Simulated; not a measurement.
In(F)2(Cl)(NH3) (ClF₂H₃InN), SMILES N.[F][In]([F])[Cl] (of its parts, which are bonded in the computed structure), neutral, multiplicity 1.

Geometry optimised at B3LYP-D3(BJ)/def2-SVP. The structure was generated by enumeration; whether it is a known compound was not checked. The def2 effective core potentials stand for the cores of In; spin–orbit coupling is left out.

Two levels are set side by side: PBE/def2-SVPD and CAM-B3LYP/def2-SVPD. Energy differences of separate SCF runs at the same geometry; the states with an electron removed or added have multiplicity 2 and 2. Differences are taken from unrounded values.

```json
[
 {"quantity": "vertical ionisation energy (eV)", "CAM-B3LYP": "11.67"},
 {"quantity": "vertical electron affinity (eV)", "CAM-B3LYP": "0.51"},
 {"quantity": "vertical singlet–triplet gap (eV)", "CAM-B3LYP": "5.70"}
]
```

Task: What does PBE give, and how far is it from CAM-B3LYP? (The exact figures need the calculation; the answer reports its results.)

Result: 
```json
[
 {"quantity": "vertical ionisation energy (eV)", "PBE": "10.91", "PBE minus CAM-B3LYP": "-0.75"},
 {"quantity": "vertical electron affinity (eV)", "PBE": "0.70", "PBE minus CAM-B3LYP": "0.19"},
 {"quantity": "vertical singlet–triplet gap (eV)", "PBE": "4.95", "PBE minus CAM-B3LYP": "-0.75"}
]
```
